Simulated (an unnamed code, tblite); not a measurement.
Cost and result up the ladder for fac-[Mn(NCS)3(NH3)3]- (C3H9MnN6S3⁻) (22 atoms). The state is a doublet with charge -1. Geometry: PBE-D4/def2-SVP.

Cartesian coordinates in Å:
```
Mn -0.0176 -0.0013 -0.2417
N 1.1114 1.2012 -1.2138
C 1.9330 2.0433 -1.4610
S 3.0548 3.1916 -1.7790
N -1.1630 -1.2374 1.0113
H -1.0727 -1.2426 2.0369
H -0.9836 -2.1977 0.6769
H -2.1481 -1.0265 0.7840
N 0.3633 -1.6415 -1.1539
C 0.6590 -2.7858 -1.3739
S 1.0634 -4.3459 -1.6562
N -0.3906 1.6893 0.9470
H -0.3252 1.6830 1.9744
H -1.3460 1.9904 0.6961
H 0.2492 2.4200 0.5962
N -1.7186 0.4290 -1.0082
C -2.8776 0.7292 -1.1169
S -4.4567 1.1388 -1.2466
N 1.7531 -0.4410 0.7984
H 2.0426 -1.3686 0.4492
H 1.8149 -0.4619 1.8259
H 2.4549 0.2343 0.4549
```

The unnamed code on 2 threads of AMD EPYC 7R13 on a shared host and a share (18 GiB) of an NVIDIA H100 80GB HBM3; xTB runs through tblite. Times are rough, summed over both states, and most runs start from the orbitals of an earlier one. PBE0-D4/def2-TZVP serves as the yardstick here, not as an exact answer. The other state is a triplet.

The xTB rows come from tblite. Single mean-field runs in def2-TZVP are fitted with def2-universal-jkfit. HOMO above LUMO, or a gap near zero within one spin, warns that the state may not be the lowest or that an electron is smeared out. At PBE0-D4/def2-TZVP a quartet of charge -1 lies 0.68 eV below the doublet, each at its own geometry.

Raw xTB energies of ions are shifted by several eV, and xTB has no spin-polarisation term.

```
                            level  functions  wall time  vertical IE (eV)  difference from PBE0-D4/def2-TZVP (eV)                                  remarks
                         GFN2-xTB         81          –              7.44                                    5.04                                        –
                         GFN1-xTB         90          –              7.69                                    5.29                                        –
   PBE-D4/def2-TZVP (with forces)        489       19 s              2.16                                   -0.24  gap within one spin near zero (triplet)
                PBE0-D4/def2-TZVP        489       19 s              2.40                                    0.00                                        –
r2SCAN-D4/def2-TZVP (with forces)        489       22 s              2.19                                   -0.20                                        –
```
